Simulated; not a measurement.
**Energy profile**

The step: CH₅N ([CH3][NH2]) + SiHCl ([SiH][Cl]) → CH₆ClNSi ([CH3][NH][SiH2][Cl]); bonds formed: Si1–H3; dative contacts that become bonds: Si1–N4; bonds broken: H3–N4 (atoms numbered as in the saddle structure below).

Si1  (-0.641, 0.061, -1.565)
Cl2  (1.032, 0.101, -2.824)
H3  (-1.407, 0.878, -0.375)
N4  (-0.166, 0.556, 0.140)
C5  (0.363, -0.263, 1.228)
H6  (-0.832, -1.398, -1.300)
H7  (0.158, 1.516, 0.185)
H8  (-0.137, -1.230, 1.216)
H9  (0.192, 0.207, 2.198)
H10  (1.438, -0.428, 1.096)
(Å)

Electronic energies by CCSD(T) at an estimated basis limit (MP2 extrapolated from triple and quadruple zeta, plus CCSD(T) − MP2 in triple zeta), on PBE0-D4/def2-TZVP structures; CH$_{6}$ClNSi, closed shell; no counterpoise correction. Program: an electronic-structure code. Basis: def2-TZVPP and def2-QZVPP. Cores are frozen in the correlated methods. Extrapolation: Hartree–Fock as exp(−7.88 √X), correlation as X^−2.97.

Problem. Give the profile in kJ/mol, counted from the separated reactants. (Judge from chemistry; the value comes from the calculation.)

Solution. The calculation gives:
| point | kJ/mol |
| --- | --- |
| separated: SiHCl (linked as [SiH][Cl]; Si1, Cl2, H6; singlet) + CH$_{5}$N (linked as [CH3][NH2]; H3, N4, C5, H7, H8, H9, H10; singlet) | 0.0 |
| start structure | -129.7 |
| saddle | 36.6 |
| end structure | -263.6 |

T1 diagnostic: at most 0.014. The restricted Hartree–Fock reference is unstable towards an unrestricted one at one or more of these structures.

Losses and insertions of silylenes and their heavier kin drive the gas-phase chemistry of silicon and germanium vapour deposition.

For scale, one of the runs: CCSD(T)/def2-TZVPP, 230 basis functions, launched by `dft run in.yaml --threads 4 --pin off --events-out ev --progress --plain --max-ram 9574MiB`. The run took 79 s on 4 CPU threads of an Arm Neoverse V1 (shared host), with 3.8 GiB of host memory at its peak.
